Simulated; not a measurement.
Family: Si29H36, surface. All species are isolated molecules in the gas phase. Each species was relaxed from one start; no search for lower structures was made at this level.

These are B3LYP-D3(BJ)/def2-SVP // PBE-D3(BJ)/def2-SVP in values and carry that method's errors. All candidates: neutral, multiplicity 1. B3LYP has the VWN-RPA correlation part, as in Gaussian.

```yaml
vertical ionisation energy (Delta-SCF): 7.69 eV
HOMO–LUMO gap: 4.80 eV
HOMO: -6.53 eV
```

Name which member has these values.
(A) Si29H35-vinyl
(B) Si29H34S (one Si=S double bond)
(C) Si29H35-CH3
(D) Si29H35-NH2

D, Si29H35-NH2. The others give Si29H35-vinyl: 7.85 eV, 5.09 eV, -6.84 eV; Si29H34S (one Si=S double bond): 7.15 eV, 3.24 eV, -5.84 eV; Si29H35-CH3: 7.91 eV, 5.17 eV, -6.91 eV
